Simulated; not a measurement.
`B[SiH2]C=N` + CH₃OH → `B[SiH2]OC` + `C=N` at 700 K and 1 bar (ligand exchange at the Si–C bond).

Calculated with an electronic-structure code (gas phase, PBE0-D4/def2-TZVP geometries, no zero-point term in ΔE). CBS: MP2 limit from def2 TZ/QZ plus the TZ coupled-cluster correction, frozen cores. This one scheme is used for every species. One conformer a species, not always the lowest.

| species | CCSD(T)/CBS energy (Eh) | H − E (kJ/mol) | S (J/(mol·K)) |
| --- | --- | --- | --- |
| `B[SiH2]C=N` | -410.16185 | 251.1 | 439.5 |
| CH₃OH | -115.61712 | 170.8 | 288.5 |
| `B[SiH2]OC` | -431.29232 | 284.6 | 455.2 |
| `C=N` | -94.52360 | 135.6 | 268.6 |

H − E and S are ideal-gas, rigid-rotor, harmonic terms from PBE0-D4/def2-TZVP, for one conformer and one mirror image of each species. 1 Eh = 2625.50 kJ/mol, R = 8.31446 J/(mol·K).

**Question.** By hand: ΔE, ΔH, ΔS and ΔG.

**Answer.** ΔE = (-431.29232) + (-94.52360) − (-410.16185) − (-115.61712) = -0.03695 Eh = -97.0 kJ/mol. Δ(H − E) = 284.6 + 135.6 − 251.1 − 170.8 = -1.7, so ΔH = -98.7 kJ/mol. ΔS = 455.2 + 268.6 − 439.5 − 288.5 = -4.2 J/(mol·K). ΔG = -98.7 − 700 × (-4.2)/1000 = -95.8 kJ/mol.

**Question.** By hand: the equilibrium constant, and the temperature at which ΔG would vanish if ΔH and ΔS stayed fixed.

**Answer.** log₁₀ K = −ΔG/(RT ln 10) = 7.1. ΔG = 0 at ΔH/ΔS = 23500 K, far beyond where these terms or the molecules hold.

The number of gas molecules stays the same, so ΔS is small and ΔH decides. A doubt of 5 kJ/mol in ΔE shifts log₁₀ K by 0.4 here. Other conformers and mirror images would add mixing entropy, several J/(mol·K) or more a flexible species. These are equilibria of isolated gas molecules and say nothing of rates. Largest T1 diagnostic: 0.014 (customary marks: 0.02 for closed shells, 0.045 for open ones).

Wall times of runs on species here (5 to 11 atoms): PBE0-D4/def2-TZVP relaxation (4 runs), 6 to 77 s each; PBE0-D4/def2-TZVP vibrational analysis (4 runs), 11 s to 2.2 min each. They ran on 2 threads of Arm Neoverse V2 (where recorded). Some hosts were shared, so the times are rough. The program was a development build.
